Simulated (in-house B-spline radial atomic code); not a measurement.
Ionisation energies with and without relativity, with size and susceptibility from the Dirac run. Dirac energy differences include first-order Breit, QED and recoil terms. NIST's values go from ground level to ground level; the uncertainty of those that are theory runs from under 0.1 % in few-electron ions to several per cent in heavy many-electron ones. Computed with a radial B-spline atomic code at the basis-set limit: non-relativistic Hartree-Fock and Dirac-Hartree-Fock, averages of the configuration (point nuclei without relativity, finite nuclei with it).

For ions that NIST doesn't list, the configuration is carried over from the isoelectronic series.

```csv
ion,configuration,configuration after,ionisation non-relativistic (eV),ionisation Dirac Breit and QED (eV),tabulated value (eV),tabulated kind,radius at density 0.001 (bohr),diamagnetic susceptibility (10⁻⁶ cm³/mol)
Al,[Ne] 3s2 3p1,[Ne] 3s2,5.498,5.489,5.985769,measured,4.599,-26.474
Sc,[Ar] 3d1 4s2,[Ar] 3d1 4s1,5.489,5.520,6.56149,measured,5.034,-41.81
Ge,[Ar] 3d10 4s2 4p2,[Ar] 3d10 4s2 4p1,6.908,6.875,7.899435,measured,4.504,-33.075
Mo,[Kr] 4d5 5s1,[Kr] 4d5,5.337,5.610,7.09243,measured,4.707,-46.177
Rh,[Kr] 4d8 5s1,[Kr] 4d8,5.712,6.074,7.4589,measured,4.429,-41.476
Ag,[Kr] 4d10 5s1,[Kr] 4d10,5.909,6.332,7.576234,measured,4.286,-38.932
Er,[Xe] 4f12 6s2,[Xe] 4f12 6s1,4.706,5.028,6.1077,measured,5.216,-63.22
Hf,[Xe] 4f14 5d2 6s2,[Xe] 4f14 5d1 6s2,6.855,5.444,6.82507,measured,5.066,-59.344
W,[Xe] 4f14 5d4 6s2,[Xe] 4f14 5d4 6s1,5.942,6.895,7.86403,measured,4.863,-56.52
Re,[Xe] 4f14 5d5 6s2,[Xe] 4f14 5d5 6s1,6.128,7.201,7.83352,measured,4.768,-55.172
Bh,[Rn] 5f14 6d5 7s2,[Rn] 5f14 6d4 7s2,10.876,7.173,7.7,semi-empirical,4.751,-67.403
Hs,[Rn] 5f14 6d6 7s2,[Rn] 5f14 6d5 7s2,12.027,8.050,7.6,semi-empirical,4.653,-66.214
Og,[Rn] 5f14 6d10 7s2 7p6,[Rn] 5f14 6d10 7s2 7p5,10.155,11.470,-,-,4.864,-78.268
```

Timing: 52 timed runs behind this took 0.03 to 3.4 s of wall time each (median 0.54 s), on one thread (processor not recorded).
